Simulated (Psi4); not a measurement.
Input for Psi4:
```
memory 2 GB

molecule mol {
1 1
Si    1.599546   -0.377732    0.260992
O     0.112419   -0.027970    0.013900
Si   -1.588224    0.375492   -0.257898
H     2.061980   -1.648276   -0.259614
H     2.382533    0.599916    0.989292
H    -1.457819    1.762531   -0.679354
H    -1.935639   -0.595217   -1.285069
H    -2.108913    0.136177    1.080226
}

set {
  basis aug-cc-pvtz
  reference rks
}

energy('blyp')
print_variables()
```

Question: What does this run give for the nuclear repulsion energy, total energy, number of basis functions?

Answer: 
```json
{
 "nuclear_repulsion_energy": "147.8760 Eh",
 "total_energy": "-657.0038 Eh",
 "number_of_basis_functions": "261"
}
```

Question: Roughly what does it cost on one core?

Answer: around 60 core-seconds (rough).
